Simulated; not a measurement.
Relaxation of [neopentasilane]+ (intended: bonds 12 H–Si, 4 Si–Si; bond Si2-Si4 stretched by 0.5 A). Method: PBE0/def2-TZVP, unrestricted.

Input:
```yaml
crystal:
  periodic: [false, false, false]
  atoms:
    - { symbol: Si, position_ang: [-0.325, -0.8377, -2.2115] }
    - { symbol: Si, position_ang: [0.0838, 0.0366, -0.074] }
    - { symbol: Si, position_ang: [0.0721, 2.3798, -0.1724] }
    - { symbol: Si, position_ang: [-1.9434, -0.8477, 1.716] }
    - { symbol: Si, position_ang: [2.1753, -0.7034, 0.6864] }
    - { symbol: H, position_ang: [-1.6198, -0.415, -2.7511] }
    - { symbol: H, position_ang: [-0.3319, -2.3027, -2.2253] }
    - { symbol: H, position_ang: [0.6838, -0.4217, -3.189] }
    - { symbol: H, position_ang: [0.322, 2.9963, 1.1329] }
    - { symbol: H, position_ang: [-1.2089, 2.9141, -0.6415] }
    - { symbol: H, position_ang: [1.0947, 2.9072, -1.0792] }
    - { symbol: H, position_ang: [-3.2818, -0.4194, 1.3018] }
    - { symbol: H, position_ang: [-1.9944, -2.3076, 1.827] }
    - { symbol: H, position_ang: [-1.7507, -0.3381, 3.076] }
    - { symbol: H, position_ang: [2.2551, -2.1637, 0.7728] }
    - { symbol: H, position_ang: [3.2709, -0.2826, -0.1904] }
    - { symbol: H, position_ang: [2.498, -0.194, 2.0216] }
basis:
  gaussian: { orbitals: def2-TZVP }
hamiltonian:
  xc: pbe0
total_charge: 1
magnetization:
  spin_polarized: true
  initial_magnetization: 1
relax:
  f_tol: 0.004
  max_steps: 150
  escape_saddle: false
```

Output:

```
[...]
integrals: 0.29 GiB planned
1868 factors; their error is unknown
mean field: 3.13 GiB planned
mean field -39559.00043637 eV, -1453.7664519832 hartree, gradient 1.5e-5 eV, S^2 0.755532; 0 other end points of the search recorded, 0 dependent functions left out
the calculation of the forces begins
reference -39559.00048984 eV, -1453.7664539480 hartree; 41, 40 occupied and 216, 217 virtual orbitals, 1868 factors
relax step   4: F+E_penalty+E_count = -39559.00043637 eV  Δ(F+E_penalty+E_count) = -8.416e-2 eV  max|allowed force component| = 1.734e-1 eV/Å  Δτ_max = 0.1948 Å  (35 SCF iters, accepted)
these checks for a lower state are left out or cut short: starts, cluster_reference, orbital_swaps, neighbouring_geometries, increment
integrals: 0.29 GiB planned
1868 factors; their error is unknown
mean field: 3.14 GiB planned
mean field -39558.93420334 eV, -1453.7640179642 hartree, gradient 9.6e-6 eV, S^2 0.755737; 0 other end points of the search recorded, 0 dependent functions left out
the calculation of the forces begins
reference -39558.93425663 eV, -1453.7640199225 hartree; 41, 40 occupied and 216, 217 virtual orbitals, 1868 factors
relax step   5: F+E_penalty+E_count = -39558.93420334 eV  Δ(F+E_penalty+E_count) = +6.623e-2 eV  max|allowed force component| = 7.970e-1 eV/Å  Δτ_max = 0.2000 Å  (33 SCF iters, rejected (line search))
these checks for a lower state are left out or cut short: starts, cluster_reference, orbital_swaps, neighbouring_geometries, increment
integrals: 0.29 GiB planned
1868 factors; their error is unknown
mean field: 3.13 GiB planned
mean field -39559.02617905 eV, -1453.7673980090 hartree, gradient 1.4e-5 eV, S^2 0.755671; 0 other end points of the search recorded, 0 dependent functions left out
the calculation of the forces begins
reference -39559.02623239 eV, -1453.7673999692 hartree; 41, 40 occupied and 216, 217 virtual orbitals, 1868 factors
relax step   6: F+E_penalty+E_count = -39559.02617905 eV  Δ(F+E_penalty+E_count) = -2.574e-2 eV  max|allowed force component| = 8.425e-2 eV/Å  Δτ_max = 0.0870 Å  (34 SCF iters, accepted)
these checks for a lower state are left out or cut short: starts, cluster_reference, orbital_swaps, neighbouring_geometries, increment
integrals: 0.29 GiB planned
1868 factors; their error is unknown
mean field: 3.13 GiB planned
mean field evaluation 64: about -39558.8353 eV, gradient 2.5e0 eV
mean field -39559.04348509 eV, -1453.7680339941 hartree, gradient 1.5e-5 eV, S^2 0.755792; 0 other end points of the search recorded, 0 dependent functions left out
the calculation of the forces begins
reference -39559.04353826 eV, -1453.7680359482 hartree; 41, 40 occupied and 216, 217 virtual orbitals, 1868 factors
relax step   7: F+E_penalty+E_count = -39559.04348509 eV  Δ(F+E_penalty+E_count) = -1.731e-2 eV  max|allowed force component| = 9.674e-2 eV/Å  Δτ_max = 0.0966 Å  (34 SCF iters, accepted)
these checks for a lower state are left out or cut short: starts, cluster_reference, orbital_swaps, neighbouring_geometries, increment
integrals: 0.28 GiB planned
1868 factors; their error is unknown
mean field: 3.13 GiB planned
mean field -39559.04796358 eV, -1453.7681985758 hartree, gradient 1.6e-5 eV, S^2 0.755994; 0 other end points of the search recorded, 0 dependent functions left out
the calculation of the forces begins
reference -39559.04801674 eV, -1453.7682005294 hartree; 41, 40 occupied and 216, 217 virtual orbitals, 1868 factors
relax step   8: F+E_penalty+E_count = -39559.04796358 eV  Δ(F+E_penalty+E_count) = -4.478e-3 eV  max|allowed force component| = 2.435e-1 eV/Å  Δτ_max = 0.1500 Å  (34 SCF iters, accepted)
these checks for a lower state are left out or cut short: starts, cluster_reference, orbital_swaps, neighbouring_geometries, increment
integrals: 0.28 GiB planned
1868 factors; their error is unknown
mean field: 3.13 GiB planned
mean field -39559.05882319 eV, -1453.7685976592 hartree, gradient 1.9e-5 eV, S^2 0.755973; 0 other end points of the search recorded, 0 dependent functions left out
the calculation of the forces begins
reference -39559.05887606 eV, -1453.7685996021 hartree; 41, 40 occupied and 216, 217 virtual orbitals, 1868 factors
relax step   9: F+E_penalty+E_count = -39559.05882319 eV  Δ(F+E_penalty+E_count) = -1.086e-2 eV  max|allowed force component| = 7.983e-2 eV/Å  Δτ_max = 0.0530 Å  (35 SCF iters, accepted)
these checks for a lower state are left out or cut short: starts, cluster_reference, orbital_swaps, neighbouring_geometries, increment
integrals: 0.28 GiB planned
1868 factors; their error is unknown
mean field: 3.13 GiB planned
mean field -39559.06037795 eV, -1453.7686547955 hartree, gradient 2.5e-5 eV, S^2 0.755980; 0 other end points of the search recorded, 0 dependent functions left out
the calculation of the forces begins
reference -39559.06043083 eV, -1453.7686567386 hartree; 41, 40 occupied and 216, 217 virtual orbitals, 1868 factors
relax step  10: F+E_penalty+E_count = -39559.06037795 eV  Δ(F+E_penalty+E_count) = -1.555e-3 eV  max|allowed force component| = 4.334e-2 eV/Å  Δτ_max = 0.0123 Å  (31 SCF iters, accepted)
these checks for a lower state are left out or cut short: starts, cluster_reference, orbital_swaps, neighbouring_geometries, increment
integrals: 0.28 GiB planned
1868 factors; their error is unknown
mean field: 3.13 GiB planned
mean field evaluation 96: about -39559.0608 eV, gradient 2.1e-5 eV
mean field -39559.06076349 eV, -1453.7686689639 hartree, gradient 2.1e-5 eV, S^2 0.756001; 0 other end points of the search recorded, 0 dependent functions left out
the calculation of the forces begins
reference -39559.06081635 eV, -1453.7686709064 hartree; 41, 40 occupied and 216, 217 virtual orbitals, 1868 factors
relax step  11: F+E_penalty+E_count = -39559.06076349 eV  Δ(F+E_penalty+E_count) = -3.855e-4 eV  max|allowed force component| = 2.375e-2 eV/Å  Δτ_max = 0.0083 Å  (31 SCF iters, accepted)
these checks for a lower state are left out or cut short: starts, cluster_reference, orbital_swaps, neighbouring_geometries, increment
integrals: 0.28 GiB planned
1868 factors; their error is unknown
mean field: 3.13 GiB planned
mean field -39559.06090926 eV, -1453.7686743208 hartree, gradient 9.1e-6 eV, S^2 0.756011; 0 other end points of the search recorded, 0 dependent functions left out
the calculation of the forces begins
reference -39559.06096209 eV, -1453.7686762623 hartree; 41, 40 occupied and 216, 217 virtual orbitals, 1868 factors
relax step  12: F+E_penalty+E_count = -39559.06090926 eV  Δ(F+E_penalty+E_count) = -1.458e-4 eV  max|allowed force component| = 2.538e-3 eV/Å  Δτ_max = 0.0090 Å  (32 SCF iters, accepted)
integrals: 0.28 GiB planned
1868 factors; their error is unknown
mean field: 3.13 GiB planned
mean field -39559.06090926 eV, -1453.7686743208 hartree, gradient 9.1e-6 eV, S^2 0.756011; 3 other end points of the search recorded, 0 dependent functions left out
the calculation of the forces begins
reference -39559.06096209 eV, -1453.7686762623 hartree; 41, 40 occupied and 216, 217 virtual orbitals, 1868 factors
Total energy: -39559.06096209 eV, -1453.7686762623 hartree
Atom 0 at    -0.519218    -0.963390    -2.185739 Å, force    -0.000440    -0.000257     0.000643 eV/Å
Atom 1 at     0.276538     0.120222    -0.243561 Å, force     0.002538    -0.000241    -0.000529 eV/Å
Atom 2 at    -0.098646     2.442310    -0.027506 Å, force    -0.000140    -0.000344     0.000565 eV/Å
Atom 3 at    -1.565247    -0.681780     1.380350 Å, force    -0.002509     0.000007     0.000289 eV/Å
Atom 4 at     2.128612    -0.820677     0.880537 Å, force     0.000016     0.001297    -0.001651 eV/Å
Atom 5 at    -1.871895    -0.442750    -2.490603 Å, force    -0.000642    -0.000114    -0.000433 eV/Å
Atom 6 at    -0.520193    -2.423809    -1.938940 Å, force    -0.000203    -0.000753    -0.000328 eV/Å
Atom 7 at     0.470948    -0.577167    -3.224989 Å, force    -0.000061    -0.000173    -0.000427 eV/Å
Atom 8 at     0.127292     2.822511     1.386057 Å, force    -0.000043     0.000670     0.000565 eV/Å
Atom 9 at    -1.479174     2.736666    -0.476109 Å, force    -0.000550     0.000438    -0.000041 eV/Å
Atom 10 at     0.917870     3.040713    -0.932062 Å, force     0.000028     0.000450     0.000047 eV/Å
Atom 11 at    -2.775316    -0.126768     0.740813 Å, force    -0.001176     0.000996    -0.001344 eV/Å
Atom 12 at    -1.397181    -2.147096     1.302954 Å, force     0.000903    -0.002078    -0.000705 eV/Å
Atom 13 at    -1.136376    -0.039066     2.639080 Å, force     0.001342     0.001368     0.001472 eV/Å
Atom 14 at     1.951636    -2.290582     0.923265 Å, force     0.000224    -0.000811     0.000290 eV/Å
Atom 15 at     3.284025    -0.425633     0.032897 Å, force     0.000271    -0.000415     0.000694 eV/Å
Atom 16 at     2.206126    -0.223304     2.233655 Å, force     0.000442    -0.000038     0.000894 eV/Å
Dipole moment:    -0.296039    -0.128520     0.260095 e Å
```

Vibrations at the relaxed geometry, end of the output:

```
Atom 10 at     0.917870     3.040713    -0.932062 Å, force     0.000026     0.000453     0.000045 eV/Å
Atom 11 at    -2.775316    -0.126768     0.740812 Å, force    -0.001177     0.001000    -0.001338 eV/Å
Atom 12 at    -1.397181    -2.147096     1.302954 Å, force     0.000904    -0.002078    -0.000708 eV/Å
Atom 13 at    -1.136376    -0.039066     2.639080 Å, force     0.001353     0.001367     0.001476 eV/Å
Atom 14 at     1.951636    -2.290582     0.923265 Å, force     0.000228    -0.000807     0.000290 eV/Å
Atom 15 at     3.284025    -0.425633     0.032898 Å, force     0.000271    -0.000412     0.000693 eV/Å
Atom 16 at     2.206126    -0.223304     2.233655 Å, force     0.000436    -0.000035     0.000894 eV/Å
Dipole moment:    -0.296039    -0.128520     0.260095 e Å
Vibrations: -100.59 -99.33 -28.64 55.89 56.41 84.70 84.72 88.62 94.06 242.29 275.51 277.47 299.92 390.03 390.33 428.08 428.24 460.27 524.06 566.16 566.26 775.27 811.92 812.25 866.23 903.26 907.90 908.05 913.24 913.29 923.16 923.23 929.29 2217.48 2217.64 2220.73 2249.37 2253.27 2253.28 2255.68 2267.74 2268.87 2268.91 2299.48 2299.62 cm⁻¹, zero-point energy 2.663936 eV
```

Outcome: the intended bonds are there; saddle of order 2 or more (101i, 99i, 29i cm⁻¹; values under 40i may be noise). The symmetry of the start probably held the run here. Following the imaginary modes down leads 3.38 kcal/mol lower, to a minimum (same bonds; C2). <S²> = 0.76. Bonds are judged by distance (1.2 times the sum of covalent radii, 1.32 for bridging hydrogen, 1.5 where pieces are held stiffly; atoms across a flat four-ring of two O, N, S or halogen bridges, and doubly bridged s-block atoms, are not joined).
